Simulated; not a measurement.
`[SeH][SiH]1BS1` + `BC=C` → `C=CB[SeH]` + `B1[SiH2]S1`  (formal exchange of groups at the Se–Si bond)

Isolated molecules relaxed with PBE0-D4/def2-TZVP; ΔE leaves out vibrations. CCSD(T)/CBS is the MP2 limit (def2-TZVPP, def2-QZVPP) plus CCSD(T) − MP2 in def2-TZVPP, frozen cores. Functionals use def2-TZVPP. For Se outer-core shells are correlated without core-valence functions, which leaves a few kJ/mol of doubt a bond. Scalar relativity is left out up to krypton. Each species was taken in one conformer, which may not be the lowest.

**Question.** Is it downhill or uphill in electronic energy at CCSD(T)/CBS, and by how much? (Best estimate.)

**Answer.** The calculation gave: Downhill: ΔE = -25.6 kJ/mol.

**Question.** What do these levels give: B97M-V, BLYP, LC-ωPBE, CCSD/def2-SVP, SCS-MP2/def2-TZVPP, CCSD(T)/def2-TZVPP? (Estimate.)

**Answer.** Computed: B97M-V -31.1, BLYP -29.3, LC-ωPBE -26.1, CCSD/def2-SVP -37.3, SCS-MP2/def2-TZVPP -25.5, CCSD(T)/def2-TZVPP -29.8 kJ/mol.

Largest T1 diagnostic among the species: 0.017.

From r2SCAN to r2SCAN0 (25 % exact exchange), in def2-TZVPP and without D4, ΔE moves by +3.1 kJ/mol. Leaving LDA and LC-ωPBE aside and taking each functional with its dispersion term where it has one, the values, not all of them listed here, spread over 11.1 kJ/mol, from B97M-V to BHLYP-D4. LDA lies −7.8 kJ/mol from PBE without D4. At CCSD(T), def2-SVP lies −13.8 kJ/mol from the extrapolated value and def2-TZVPP −4.3 kJ/mol.

Wall-clock times of runs on species here (6 to 9 atoms): PBE0-D4/def2-TZVPP single point (4 runs), 2 to 4.2 s each; CCSD(T)/def2-SVP single point (4 runs), 0.8 to 4.9 s each; PBE0-D4/def2-TZVP relaxation (4 runs), 9 to 41 s each; PBE0-D4/def2-TZVP vibrational analysis (4 runs), 49 s to 2.3 min each. They ran on 2 threads of various Arm Neoverse and Intel Xeon processors (where recorded). Some hosts were shared with other jobs. The program was a development build.
